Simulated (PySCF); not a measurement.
Vertical ionisation of several complexes

Computed with PySCF 2.14.0, B3LYP, def2-SVP on the ligands and scalar-relativistic core potentials on the metal (def2; Stuttgart 1997 for actinides; CRENBL for Ra), no spin-orbit coupling, vacuum. One electron is taken off at the relaxed geometry; the lower of the one or two spin states computed is given. Charges are Mulliken's.

The compounds:

| compound | state | point group | M–first ligand (Å) |
| --- | --- | --- | --- |
| [Pb(CCH)3]+ | singlet | D3h | 2.092 |
| [Au(H2O)2]+ | singlet | C2 | 2.084 |
| [OsOF3]+ | triplet | Cs | 1.655 |
| [Ra(OH)]+ | singlet | C∞v | 2.256 |

Question: Order them by vertical ionisation energy, lowest first.
A. [Pb(CCH)3]+
B. [Ra(OH)]+
C. [OsOF3]+
D. [Au(H2O)2]+

Answer: B (14.02 eV), A (14.71 eV), D (15.83 eV), C (18.87 eV).

Question: What are the other results?

Answer: 
| compound | ionisation energy (eV) | −ε(HOMO) (eV) | state after | change of charge on M (e) | spin on M after (e) |
| --- | --- | --- | --- | --- | --- |
| [Pb(CCH)3]+ | 14.71 | 12.80 | doublet | 0.16 | -0.05 |
| [Au(H2O)2]+ | 15.83 | 12.84 | doublet | 0.73 | 0.85 |
| [OsOF3]+ | 18.87 | 15.98 | doublet | 0.28 | 0.70 |
| [Ra(OH)]+ | 14.02 | 11.04 | doublet | 0.41 | 0.01 |

One start shape was tried for each compound. Distances are means of the shortest metal–ligand contacts. Open shells may have lower solutions than those found. Not shown here to be minima: [Ra(OH)]+.

Run times: 12 timed runs behind this (inputs of 3 to 10 atoms) took 0.5 s to 2 min of wall time each (median 14 s), on 2 threads of various Arm Neoverse and Intel Xeon processors. The hosts were shared with other jobs, which can slow a run.
